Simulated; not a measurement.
The numbers below are computed, except where a source is named.
Hs II, configuration [Rn] 5f14 6d5 7s2.

Code: a radial shooting solver on a logarithmic mesh with Libxc functionals. Model: scalar-relativistic Kohn-Sham, PBE, spin-unpolarised, spherical densities, point nucleus; hard spherical wall at 15 bohr.

Energy parts (eV):
| part | energy |
|---|---|
| total | -1159874.92 |
| kinetic | 1509514.38 |
| electron-nucleus | -3068459.39 |
| Hartree | 416414.84 |
| exchange-correlation | -17344.76 |

Orbitals (lengths in bohr, moments of r in powers of bohr; r(max) is where P^2 peaks; r(90%) holds 90 % of the orbital's charge):
[
 {"orbital": "1s", "occ.": "2", "eigenvalue (eV)": "-175171.7", "r(max)": "0.005744", "r(90%)": "0.0198", "<r>": "0.01044"},
 {"orbital": "2s", "occ.": "2", "eigenvalue (eV)": "-35039.96", "r(max)": "0.03662", "r(90%)": "0.0693", "<r>": "0.04386"},
 {"orbital": "2p", "occ.": "6", "eigenvalue (eV)": "-26832.48", "r(max)": "0.03347", "r(90%)": "0.0717", "<r>": "0.04359"},
 {"orbital": "3s", "occ.": "2", "eigenvalue (eV)": "-9291.856", "r(max)": "0.1055", "r(90%)": "0.169", "<r>": "0.1142"},
 {"orbital": "3p", "occ.": "6", "eigenvalue (eV)": "-7093.911", "r(max)": "0.1133", "r(90%)": "0.185", "<r>": "0.1232"},
 {"orbital": "3d", "occ.": "10", "eigenvalue (eV)": "-5687.692", "r(max)": "0.09361", "r(90%)": "0.175", "<r>": "0.1133"},
 {"orbital": "4s", "occ.": "2", "eigenvalue (eV)": "-2600.326", "r(max)": "0.2340", "r(90%)": "0.349", "<r>": "0.2441"},
 {"orbital": "4p", "occ.": "6", "eigenvalue (eV)": "-1889.773", "r(max)": "0.2598", "r(90%)": "0.392", "<r>": "0.2720"},
 {"orbital": "4d", "occ.": "10", "eigenvalue (eV)": "-1354.075", "r(max)": "0.2624", "r(90%)": "0.413", "<r>": "0.2808"},
 {"orbital": "4f", "occ.": "14", "eigenvalue (eV)": "-841.4468", "r(max)": "0.2220", "r(90%)": "0.408", "<r>": "0.2679"},
 {"orbital": "5s", "occ.": "2", "eigenvalue (eV)": "-652.2253", "r(max)": "0.4692", "r(90%)": "0.683", "<r>": "0.4860"},
 {"orbital": "5p", "occ.": "6", "eigenvalue (eV)": "-419.2724", "r(max)": "0.5348", "r(90%)": "0.793", "<r>": "0.5602"},
 {"orbital": "5d", "occ.": "10", "eigenvalue (eV)": "-228.1300", "r(max)": "0.5904", "r(90%)": "0.919", "<r>": "0.6369"},
 {"orbital": "6s", "occ.": "2", "eigenvalue (eV)": "-115.5565", "r(max)": "0.9494", "r(90%)": "1.44", "<r>": "1.021"},
 {"orbital": "6p", "occ.": "6", "eigenvalue (eV)": "-56.9176", "r(max)": "1.159", "r(90%)": "1.85", "<r>": "1.289"},
 {"orbital": "5f", "occ.": "14", "eigenvalue (eV)": "-52.8691", "r(max)": "0.6696", "r(90%)": "1.22", "<r>": "0.8009"},
 {"orbital": "7s", "occ.": "2", "eigenvalue (eV)": "-15.7899", "r(max)": "2.269", "r(90%)": "3.75", "<r>": "2.592"},
 {"orbital": "6d", "occ.": "5", "eigenvalue (eV)": "-14.0876", "r(max)": "1.571", "r(90%)": "2.98", "<r>": "1.957"},
 {"orbital": "7p", "occ.": "0", "eigenvalue (eV)": "-7.1750", "r(max)": "3.223", "r(90%)": "5.56", "<r>": "3.787"}
]

The highest occupied level is 6d at -14.088 eV. The pressure on the wall is 8.42e-09 GPa.

Timing: the run behind this took 0.17 s (wall time) on one thread (processor not recorded).
